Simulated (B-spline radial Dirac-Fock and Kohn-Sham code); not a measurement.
# Compton profile of Pu

System: the Pu atom in the configuration [Rn] 5f4 6d2 7s2 (an excited configuration).

These are calculated numbers from a radial atomic solver; the model is the impulse approximation on relativistic Hartree-Fock (Dirac-Fock) wave functions, averaged over the configuration. pz is in atomic units of momentum; subshell profiles are per electron, for a selection of subshells; open shells are spread over both j values by their weights.

```
 pz   J total   J 5d5/2   J 5f5/2   J 7s1/2
  0     14.06     0.141     0.165      1.75
0.1     13.61     0.141     0.165      1.53
0.2     12.58     0.141     0.165      1.04
0.3     11.52     0.141     0.165     0.567
0.4     10.73     0.141     0.165     0.261
0.5     10.19     0.141     0.165     0.121
0.6     9.758     0.141     0.165    0.0766
0.8     8.917     0.141     0.164    0.0687
  1     8.031     0.141     0.163    0.0571
1.2     7.226     0.140     0.159    0.0366
1.4     6.579     0.138     0.153    0.0199
1.6     6.088     0.134     0.145    0.0103
1.8     5.712     0.130     0.136   0.00618
  2     5.405     0.124     0.125   0.00492
2.5     4.735     0.103    0.0957   0.00463
  3     4.087    0.0777    0.0683   0.00340
  4     3.031    0.0344    0.0299  0.000939
  5     2.435    0.0127    0.0115  0.000519
  7     1.811   0.00577   0.00217  0.000330
 10     1.123   0.00378   0.00165  6.54e-05
 15    0.5560  0.000565  0.000787  3.74e-05
 20    0.3194  0.000407  0.000244  7.99e-06
 30    0.1295  0.000196  2.19e-05  4.89e-06
 40   0.06258  5.41e-05  2.52e-06  1.54e-06
 60   0.02066  4.24e-06    < 1e-6    < 1e-6
100  0.004956    < 1e-6    < 1e-6    < 1e-6
```

J(0) = 14.06. The 7s1/2 subshell gives the largest part, 25 %.

Mean momentum ⟨p⟩ by subshell (a.u.): 1s1/2 116, 2s1/2 41.2, 2p1/2 53.4, 2p3/2 42.4, 3s1/2 20.4, 3p1/2 24.2, 3p3/2 20.9, 3d3/2 25.1, 3d5/2 24.2, 4s1/2 10.9, 4p1/2 12.3, 4p3/2 10.9, 4d3/2 12.3, 4d5/2 11.9, 4f5/2 13.0, 4f7/2 12.8, 5s1/2 5.48, 5p1/2 5.90, 5p3/2 5.27, 5d3/2 5.37, 5d5/2 5.18, 5f5/2 4.11, 5f7/2 4.02, 6s1/2 2.37, 6p1/2 2.40, 6p3/2 2.04, 6d3/2 1.45, 6d5/2 1.37, 7s1/2 0.642.
